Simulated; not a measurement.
Ionisation ladder of actinium, from Ac LXVII to Ac LXXXVIII. Each ion is in the ground configuration listed by NIST, and IE = E(next ion) - E(this ion). Method: non-relativistic Kohn-Sham, LDA (Slater exchange, Perdew-Wang correlation), spin-unpolarised, spherical densities, point nucleus; relativity is left out, which matters for an element this heavy; computed with a radial shooting solver on a logarithmic mesh with Libxc functionals.

[
 {"species": "Ac LXVII", "configuration": "[Ar] 3d5", "E (hartree)": "-19271.3803", "IE, Delta-SCF (eV)": "7621.6", "-e(HOMO) (eV)": "7537.2", "HOMO": "3d", "IE, NIST (eV)": "7600", "kind": "theory", "error (eV)": "+21.6"},
 {"species": "Ac LXVIII", "configuration": "[Ar] 3d4", "E (hartree)": "-18991.2933", "IE, Delta-SCF (eV)": "7791.1", "-e(HOMO) (eV)": "7706.1", "HOMO": "3d", "IE, NIST (eV)": "7950", "kind": "theory", "error (eV)": "-158.9"},
 {"species": "Ac LXIX", "configuration": "[Ar] 3d3", "E (hartree)": "-18704.9753", "IE, Delta-SCF (eV)": "7961.9", "-e(HOMO) (eV)": "7876.3", "HOMO": "3d", "IE, NIST (eV)": "8120", "kind": "theory", "error (eV)": "-158.1"},
 {"species": "Ac LXX", "configuration": "[Ar] 3d2", "E (hartree)": "-18412.3803", "IE, Delta-SCF (eV)": "8133.9", "-e(HOMO) (eV)": "8047.7", "HOMO": "3d", "IE, NIST (eV)": "8310", "kind": "theory", "error (eV)": "-176.1"},
 {"species": "Ac LXXI", "configuration": "[Ar] 3d1", "E (hartree)": "-18113.4641", "IE, Delta-SCF (eV)": "8307.1", "-e(HOMO) (eV)": "8220.3", "HOMO": "3d", "IE, NIST (eV)": "8480", "kind": "theory", "error (eV)": "-172.9"},
 {"species": "Ac LXXII", "configuration": "[Ar]", "E (hartree)": "-17808.1845", "IE, Delta-SCF (eV)": "8766.9", "-e(HOMO) (eV)": "8692.4", "HOMO": "3p", "IE, NIST (eV)": "8970", "kind": "theory", "error (eV)": "-203.1"},
 {"species": "Ac LXXIII", "configuration": "[Ne] 3s2 3p5", "E (hartree)": "-17486.0083", "IE, Delta-SCF (eV)": "8916.1", "-e(HOMO) (eV)": "8841.4", "HOMO": "3p", "IE, NIST (eV)": "9120", "kind": "theory", "error (eV)": "-203.9"},
 {"species": "Ac LXXIV", "configuration": "[Ne] 3s2 3p4", "E (hartree)": "-17158.3461", "IE, Delta-SCF (eV)": "9065.8", "-e(HOMO) (eV)": "8990.9", "HOMO": "3p", "IE, NIST (eV)": "9290", "kind": "theory", "error (eV)": "-224.2"},
 {"species": "Ac LXXV", "configuration": "[Ne] 3s2 3p3", "E (hartree)": "-16825.1847", "IE, Delta-SCF (eV)": "9215.6", "-e(HOMO) (eV)": "9140.7", "HOMO": "3p", "IE, NIST (eV)": "9440", "kind": "theory", "error (eV)": "-224.4"},
 {"species": "Ac LXXVI", "configuration": "[Ne] 3s2 3p2", "E (hartree)": "-16486.5164", "IE, Delta-SCF (eV)": "9365.5", "-e(HOMO) (eV)": "9290.6", "HOMO": "3p", "IE, NIST (eV)": "10480", "kind": "theory", "error (eV)": "-1114.5"},
 {"species": "Ac LXXVII", "configuration": "[Ne] 3s2 3p1", "E (hartree)": "-16142.3420", "IE, Delta-SCF (eV)": "9514.9", "-e(HOMO) (eV)": "9440.3", "HOMO": "3p", "IE, NIST (eV)": "10660", "kind": "theory", "error (eV)": "-1145.1"},
 {"species": "Ac LXXVIII", "configuration": "[Ne] 3s2", "E (hartree)": "-15792.6772", "IE, Delta-SCF (eV)": "9817.1", "-e(HOMO) (eV)": "9748.6", "HOMO": "3s", "IE, NIST (eV)": "11030", "kind": "theory", "error (eV)": "-1212.9"},
 {"species": "Ac LXXIX", "configuration": "[Ne] 3s1", "E (hartree)": "-15431.9065", "IE, Delta-SCF (eV)": "9948.8", "-e(HOMO) (eV)": "9884.8", "HOMO": "3s", "IE, NIST (eV)": "11200", "kind": "theory", "error (eV)": "-1251.2"},
 {"species": "Ac LXXX", "configuration": "[Ne]", "E (hartree)": "-15066.2939", "IE, Delta-SCF (eV)": "23095", "-e(HOMO) (eV)": "22897", "HOMO": "2p", "IE, NIST (eV)": "23480", "kind": "theory", "error (eV)": "-384.6"},
 {"species": "Ac LXXXI", "configuration": "[He] 2s2 2p5", "E (hartree)": "-14217.5520", "IE, Delta-SCF (eV)": "23494", "-e(HOMO) (eV)": "23294", "HOMO": "2p", "IE, NIST (eV)": "23890", "kind": "theory", "error (eV)": "-396.3"},
 {"species": "Ac LXXXII", "configuration": "[He] 2s2 2p4", "E (hartree)": "-13354.1741", "IE, Delta-SCF (eV)": "23893", "-e(HOMO) (eV)": "23693", "HOMO": "2p", "IE, NIST (eV)": "24340", "kind": "theory", "error (eV)": "-446.9"},
 {"species": "Ac LXXXIII", "configuration": "[He] 2s2 2p3", "E (hartree)": "-12476.1194", "IE, Delta-SCF (eV)": "24293", "-e(HOMO) (eV)": "24093", "HOMO": "2p", "IE, NIST (eV)": "24760", "kind": "theory", "error (eV)": "-467.0"},
 {"species": "Ac LXXXIV", "configuration": "[He] 2s2 2p2", "E (hartree)": "-11583.3680", "IE, Delta-SCF (eV)": "24693", "-e(HOMO) (eV)": "24493", "HOMO": "2p", "IE, NIST (eV)": "28610", "kind": "theory", "error (eV)": "-3917.5"},
 {"species": "Ac LXXXV", "configuration": "[He] 2s2 2p1", "E (hartree)": "-10675.9344", "IE, Delta-SCF (eV)": "25090", "-e(HOMO) (eV)": "24892", "HOMO": "2p", "IE, NIST (eV)": "29160", "kind": "theory", "error (eV)": "-4070.1"},
 {"species": "Ac LXXXVI", "configuration": "[He] 2s2", "E (hartree)": "-9753.8979", "IE, Delta-SCF (eV)": "25643", "-e(HOMO) (eV)": "25482", "HOMO": "2s", "IE, NIST (eV)": "29850", "kind": "theory", "error (eV)": "-4206.6"},
 {"species": "Ac LXXXVII", "configuration": "[He] 2s1", "E (hartree)": "-8811.5187", "IE, Delta-SCF (eV)": "25948", "-e(HOMO) (eV)": "25802", "HOMO": "2s", "IE, NIST (eV)": "30293.1", "kind": "theory", "error (eV)": "-4344.9"},
 {"species": "Ac LXXXVIII", "configuration": "[He]", "E (hartree)": "-7857.9417", "IE, Delta-SCF (eV)": "106292", "-e(HOMO) (eV)": "105622", "HOMO": "1s", "IE, NIST (eV)": "119946", "kind": "theory", "error (eV)": "-13653.8"}
]

Reference values: NIST Atomic Spectra Database (exp. = measured, semi-emp. = semi-empirical, theory = theoretical value adopted there). Errors are taken from the NIST values before rounding. The ionisation energy per charge of the ion left behind rises most, in proportion, at Ac LXXXVIII ([He]), from 298.25 to 1207.9 eV. Relativity is left out here, which matters for elements this heavy. Spin polarisation and multiplet splitting are left out, so open shells lie too high by an amount that depends on their filling.

Beside tabulated values, note that spin-unpolarised runs miss the spin-polarisation part of the exchange energy of open shells.

Timing: 23 timed runs behind this took 0.03 to 0.08 s of wall time each (median 0.06 s), on one thread (processor not recorded).
